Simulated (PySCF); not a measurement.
# Substituent chemical shifts

Parent skeleton `[CH3:1][SiH2:2][C:3]([CH3:4])([CH3:5])[CH3:6]`; one hydrogen on atom 2 is replaced by X. Hydrogens on one atom are averaged.

All values are calculated (PySCF): GIAO PBE0/pcSseg-1 shieldings, geometry: GFN2-xTB. No solvent, averaged over atoms made equivalent by symmetry, fast rotation or ring inversion, non-relativistic Hamiltonian, a single conformation.

References, each an isolated molecule treated in the same way: 13C and 29Si and 1H against TMS.

Parent (X = H): C1 -9.6, Si2 -25.4, C3 19.8, C4/C5/C6 29.5, H(C1) 0.11, H(Si2) 3.98, H(C4)/H(C5)/H(C6) 1.03 ppm. Effects are Δδ = δ(X) − δ(H), positive for deshielding.

Known members:
```tsv
X	C1	Si2	C3	C4/C5/C6	H(C1)	H(Si2)	H(C4)/H(C5)/H(C6)
CH2CN	+2.2	+17.2	+1.7	-0.5	+0.23	+0.17	+0.12
OC2H5	+3.3	+26.9	+1.4	-2.1	-0.02	+0.85	-0.08
SCH3	+4.3	+40.7	+2.1	-1.0	+0.12	+0.80	+0.00
```

Four more derivatives gave (Δδ, ppm):
```json
{"compound": "1", "C1": "+5.0", "Si2": "+19.3", "C3": "+1.1", "C4/C5/C6": "-1.8", "H(C1)": "+0.13", "H(Si2)": "+0.79", "H(C4)/H(C5)/H(C6)": "-0.06"}
{"compound": "2", "C1": "+4.3", "Si2": "+23.4", "C3": "+2.4", "C4/C5/C6": "-1.5", "H(C1)": "-0.06", "H(Si2)": "+0.73", "H(C4)/H(C5)/H(C6)": "-0.04"}
{"compound": "3", "C1": "+3.8", "Si2": "+35.3", "C3": "+1.4", "C4/C5/C6": "-2.2", "H(C1)": "+0.29", "H(Si2)": "+1.11", "H(C4)/H(C5)/H(C6)": "+0.00"}
{"compound": "4", "C1": "+6.2", "Si2": "+38.7", "C3": "+3.2", "C4/C5/C6": "-1.6", "H(C1)": "+0.14", "H(Si2)": "+0.83", "H(C4)/H(C5)/H(C6)": "+0.06"}
```

Q: Their substituents are N=CH2, NHSiH3, OCHO, SSiH3. Which is which?

A: 1: X = N=CH2 (C=N[Si@H](C)C(C)(C)C); 2: X = NHSiH3 (C[Si@H](N[SiH3])C(C)(C)C); 3: X = OCHO (C[Si@H](OC=O)C(C)(C)C); 4: X = SSiH3 (C[Si@@H](S[SiH3])C(C)(C)C).

Cost: 8 timed runs behind this (PBE0/pcSseg-1 NMR shielding; inputs of 20 to 27 atoms) took 45 s to 2.2 min of wall time each (median 1.8 min), on one thread of Arm Neoverse N1 or Arm Neoverse V2. The hosts were shared, so the times are rough.
